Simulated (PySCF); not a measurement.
cadmium atom (Cd), singlet (core potentials on Cd); HF/def2-SVP, IEF-PCM(water) in PySCF.

A correct input:

PySCF was given this input:
```python
from pyscf import gto, scf, solvent

mol = gto.Mole()
mol.atom = '''
    Cd    0.000000    0.000000    0.000000
'''
mol.basis = 'def2-svp'
mol.ecp = {'Cd': 'def2-svp'}
mol.charge = 0
mol.spin = 0
mol.verbose = 3
mol.build()

mf = scf.RHF(mol)
mf = mf.PCM()
mf.with_solvent.method = 'IEF-PCM'
mf.with_solvent.eps = 78.3553
mf.kernel()
```

It converges to -166.84862 Eh.

Edit:
```diff
 mf = scf.RHF(mol)
-mf = mf.PCM()
-mf.with_solvent.method = 'IEF-PCM'
-mf.with_solvent.eps = 78.3553
+mf.PCM()
 mf.kernel()
```

What does the program do after this edit?

mf.PCM() returns a new object, which wasn't kept. The run ends without an error, but with the wrong result: -166.84661 Eh against -166.84862 Eh for the correct input (1.26 kcal/mol).

Edit:
```diff
 mf.with_solvent.method = 'IEF-PCM'
-mf.with_solvent.eps = 78.3553
+mf.with_solvent.eps = 'water'
 mf.kernel()
```

What happens when this is run?

Eps was given the solvent's name. The run stops with an error: `TypeError: unsupported operand type(s) for -: 'str' and 'float'`.
